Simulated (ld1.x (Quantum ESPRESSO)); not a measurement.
# How hard is this H ultrasoft potential?

- Element: hydrogen (H)
- Generator: ld1.x (Quantum ESPRESSO) 7.5
- Type: ultrasoft
- Functional: PW91
- Relativity: scalar-relativistic
- Frozen core: none
- Valence charge: 1
- Reference configuration: 1s1
- Partial waves: 1s (bound): rcut 1.30, rcutus 1.50 bohr; 1s channel at -0.1 Ry: rcut 1.30, rcutus 1.50 bohr; 2p channel at 0.45 Ry: rcut 1.15, rcutus 1.25 bohr
- Local potential: all-electron potential smoothed inside 1.25 bohr (lloc = -2)
- Core correction: none
- Augmentation charge: PSQ, radius 0.85 bohr

The pseudo-atom Hamiltonian at the reference potential is diagonalised in spherical Bessel functions j_l(qr) that vanish at 20 bohr, with q² up to the cutoff. All-electron valence levels (Ry): 1s -0.4811.

Question: How do the lowest levels (Ry) of each channel move with the cutoff, and are there ghosts?

Answer:

| cutoff (Ry) | s #1 | p #1 | p #2 | d #1 | d #2 | f #1 | Σ f·Δε (mRy) |
| --- | --- | --- | --- | --- | --- | --- | --- |
| 8 | -0.4619 | 0.0325 | 0.0972 | 0.0809 | 0.1892 | 0.1216 | 19.1 |
| 10 | -0.4712 | 0.0325 | 0.0971 | 0.0809 | 0.1892 | 0.1216 | 9.9 |
| 12 | -0.4763 | 0.0325 | 0.0971 | 0.0809 | 0.1892 | 0.1216 | 4.7 |
| 15 | -0.4790 | 0.0325 | 0.0971 | 0.0809 | 0.1892 | 0.1216 | 2.0 |
| 18 | -0.4806 | 0.0325 | 0.0971 | 0.0809 | 0.1892 | 0.1216 | 0.5 |
| 21 | -0.4809 | 0.0325 | 0.0971 | 0.0809 | 0.1892 | 0.1216 | 0.1 |
| 25 | -0.4810 | 0.0325 | 0.0971 | 0.0809 | 0.1892 | 0.1216 | 0.0 |
| 400 | -0.4811 | 0.0325 | 0.0971 | 0.0809 | 0.1892 | 0.1216 | 0.0 |

Result: no extra level below or beside the all-electron valence levels (s, p, d, f tested); 10 mRy is reached at 10 Ry and 1 mRy at 18 Ry.

The calculation behind this took 0.27 s of wall time on one thread (processor not recorded).
